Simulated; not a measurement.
One start relaxed at several levels (unnamed code in def2-TZVP with def2 ECPs; no orbitals frozen; the program runs unrestricted): WH4, multiplicity 3.

```xyz
5

W      0.0507     0.0258    -0.0030
H      1.9289     0.0361     0.0199
H     -0.0477     1.9229    -0.0043
H     -1.9346    -0.0243     0.0444
H      0.0028    -1.9604    -0.0569
```
Charge 0, spin multiplicity 3.

MP2 started from a stationary point reached with r2SCANh/def2-TZVP with def2 ECPs; CCSD(T) started from a stationary point reached with r2SCANh/def2-TZVP with def2 ECPs. Bonds are judged by distance (1.2 times the sum of covalent radii, 1.32 for bridging hydrogen, 1.5 where pieces are held stiffly; atoms across a flat four-ring of two O, N, S or halogen bridges, and doubly bridged s-block atoms, are not joined).

The multiplicity alone is fixed; the levels may sit in different spatial states.

```csv
level,first stationary point,lowering from it (kcal/mol),final structure,point group,W–H bonds (Å),lowest mode (cm⁻¹),"rough cost (core-s, shared machine)"
r2SCANh,minimum,0.0,"same bonds, tetrahedral",Td,1.704,609,100
CAM-B3LYP,minimum,0.0,"same bonds, tetrahedral",Td,1.708,582,100
MP2,minimum,0.0,"same bonds, tetrahedral",Td,1.698,576,80 (from a pre-relaxed start)
CCSD(T),minimum,0.0,"same bonds, tetrahedral",Td,1.712,567,1000 (from a pre-relaxed start)
```

No other multiplicity that converged ends lower. Spin–orbit coupling is left out, which matters for heavy atoms.
r2SCANh: At the end point <S²> = 2.02.
CAM-B3LYP: At the end point <S²> = 2.01.
MP2, CCSD(T): At the end point <S²> of the reference = 2.05.
CCSD(T): Frozen orbitals beyond the core potentials: 0.
